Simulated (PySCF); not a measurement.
**How methods differ on the ionisation energy of Ra⁶⁴⁺**

Ra⁶⁴⁺ [Ar] 3d6 (5D) → Ra⁶⁵⁺ [Ar] 3d5 (6S), as a difference of total energies. Computed with PySCF 2.14 in an uncontracted even-tempered set (17 s from 19 bohr⁻², ratio 2.5; 13 p from 25 bohr⁻², ratio 2.5; 7 d from 25 bohr⁻², ratio 2.5; 4 f from 93 bohr⁻², ratio 2.7; 3 g from 140 bohr⁻², ratio 2.7), with the spin-free X2C one-electron Hamiltonian (Gaussian nucleus). Correlated levels: outer shells: [Ne] frozen; virtual orbitals above 40 to 60 times the deepest correlated orbital energy dropped. The calculations carry no spin-orbit coupling.

| method | ionisation energy (eV) |
| --- | --- |
| UHF | 7267.1 |
| PBE | 7270.4 |
| PBE0 | 7270.1 |
| r2SCAN | 7270.9 |
| M06-2X | 7271.1 |
| MP2 (outer shells) | 7268.3 |
| SCS-MP2 (outer shells) | 7268.6 |

**Question.** Estimate what M06-L gives.

**Answer.** 7269.9 eV, closest to PBE0 among the rows shown.

**Question.** Estimate what LDA gives.

**Answer.** 7268.2 eV, closest to MP2 (outer shells) among the rows shown.

Spin-orbit coupling is strong in these open shells (close to jj coupling). The scalar numbers leave it out and a first-order estimate fails, so it can dominate the gap to the real levels.

Breit and QED terms and the two-electron picture change are absent.

For comparison: 7222 ± 24 eV (theoretical estimate listed by NIST; NIST Atomic Spectra Database, ionization energies).
